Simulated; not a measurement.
The gradient vanishes at this geometry of ClH5Si3.

```xyz
9

Si     1.6357     0.1509    -0.0964
Si     0.1084    -1.6583    -0.4270
Si    -1.7661    -0.2361     0.0857
Cl     3.6142    -0.4383    -0.4077
H      1.3782     1.2669    -1.0427
H      1.5702     0.6785     1.2908
H     -3.0462    -0.9828     0.0027
H     -1.8431     0.9037    -0.8688
H     -1.6513     0.3157     1.4636
```
Charge 0, spin multiplicity 1.

A frequency calculation with B3LYP (VWN5)/def2-TZVP, restricted follows. What does it show?

First-order saddle, 114i cm⁻¹. Harmonic wavenumbers (cm⁻¹): 114i, 18, 90, 150, 273, 366 (the lowest ones). The lowest imaginary mode moves mainly H9, H8, H7. Stepping along it and relaxing lowers the energy by 0.034 eV: the bonds are kept (that point against this one: sorted bond angles differing by up to 9°; H–Si–Si–Si torsions 20/45/75/98/147° against 60/61/180°), and the point group is then C1 (minimum). Another start of this set ends 0.62 eV lower than the final point (Cl[SiH]1[SiH2][SiH2]1; Cs).
